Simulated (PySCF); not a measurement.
Identify the unknown among the candidates.

All candidates are CH9NOSi2.

* XPS: Si2p3/2 106.9, Si2p3/2 107.2, C1s 291.7, N1s 403.9, O1s 538.6, Si1s 1846.7, Si1s 1847.2 eV [ΔSCF SCAN, pcX-2 on the ionised atom, pcseg-1 elsewhere, spin-free X2C, 2p3/2 from a spin–orbit splitting computed afterwards within the 2p shell]
* UV, first state: lowest singlet excitation: 6.31 eV (196 nm, f = 0.002) [TDDFT wB97X-D/def2-SVPD]
* Rotational structure: rotational constants A, B, C: 4.248, 2.301, 1.580 GHz [GFN2-xTB]
* UV, strongest line: among the 8 lowest singlet transitions: S4 at 7.32 eV (169 nm, f = 0.047) [TDDFT wB97X-D/def2-SVPD]
* Triplet: lowest triplet excitation (Tamm–Dancoff): 6.17 eV [TDA wB97X-D/def2-SVPD]
* 13C NMR: chemical shifts (computed TMS as zero) by class: 31.4 (1 C) ppm [GIAO PBE0/pcSseg-1]
* NMR, other nuclei: isotropic shieldings of nuclei other than C and H, by class: 254 (1 N), 298 (1 O), 375 (1 Si), 404 (1 Si) ppm [GIAO PBE0/pcSseg-1]

Gas-phase values; electronic properties from PySCF, density fitting. Levels stand in brackets. One conformer (not necessarily the lowest) at the GFN2-xTB geometry, without solvent, vibrations or thermal averaging. NMR values are class means; diastereotopic atoms form classes of their own.

Task: Which candidate is it?
A. `CO[SiH2]N[SiH3]`
B. `CN([SiH3])[SiH2]O`
C. `CO[Si@H](N)[SiH3]`

Result: B. It is `CN([SiH3])[SiH2]O`. Numbering: `[CH3:1][N:2]([SiH3:3])[SiH2:4][OH:5]`. Its formula, CH9NOSi2, gives 0 degrees of unsaturation, so no ring and no π bond. The one carbon: N-methyl carbon [C1] (31.4 ppm). The other shieldings belong to: 254 ppm, nitrogen bridging silicon atoms [N2]; 298 ppm, silanol oxygen [O5]; 375 ppm, oxygen-bound silicon [Si4]; 404 ppm, SiH3 silicon [Si3]. The core levels belong to: Si2p3/2 106.9 eV, SiH3 silicon [Si3]; Si2p3/2 107.2 eV, oxygen-bound silicon [Si4]; C1s 291.7 eV, N-methyl carbon [C1]; N1s 403.9 eV, nitrogen bridging silicon atoms [N2]; O1s 538.6 eV, silanol oxygen [O5]; Si1s 1846.7 eV, SiH3 silicon [Si3]; Si1s 1847.2 eV, oxygen-bound silicon [Si4]. The optimised geometry has point group C1 and is an asymmetric top.

The others, at the same levels:
- `CO[Si@H](N)[SiH3]` fails: its computed 13C shifts are 53.4 (1 C) ppm, core binding energies are Si2p3/2 106.2, Si2p3/2 106.9, C1s 292.3, N1s 404.5, O1s 537.9, Si1s 1845.8, Si1s 1846.8 eV and lowest triplet excitation (Tamm–Dancoff) is 5.90 eV (against 6.17 eV).
- `CO[SiH2]N[SiH3]` fails: its computed 13C shifts are 52.2 (1 C) ppm, core binding energies are Si2p3/2 106.9, Si2p3/2 107.2, C1s 292.5, N1s 403.9, O1s 538.1, Si1s 1846.7, Si1s 1847.2 eV and rotational constant A is 14.486 GHz (against 4.248 GHz).

Each candidate is one conformer, not necessarily the lowest. Dipoles, sizes and rotational constants follow the conformer. The torsions of the flexible species, by atom-mapped SMILES:
- `[CH3:1][N:2]([SiH3:3])[SiH2:4][OH:5]`: C1–N2–Si4–O5 -173°, H–O5–Si4–N2 47°
- `[CH3:1][O:2][Si@H:3]([NH2:4])[SiH3:5]`: C1–O2–Si3–N4 -59°, H–N4–Si3–O2 53°, H–N4–Si3–O2 -168°
- `[CH3:1][O:2][SiH2:3][NH:4][SiH3:5]`: C1–O2–Si3–N4 -179°, O2–Si3–N4–Si5 -173°

Cost: 9 timed runs behind this (inputs of 14 atoms) took 14 to 68 s of wall time each (median 25 s), on one thread of Arm Neoverse V1. Of these: PBE0/pcSseg-1 NMR shielding (3 runs), 14 to 20 s each; TDDFT wB97X-D/def2-SVPD (3 runs), 25 to 30 s each. Each time covers all that its run computed. The hosts were shared, so the times are rough.
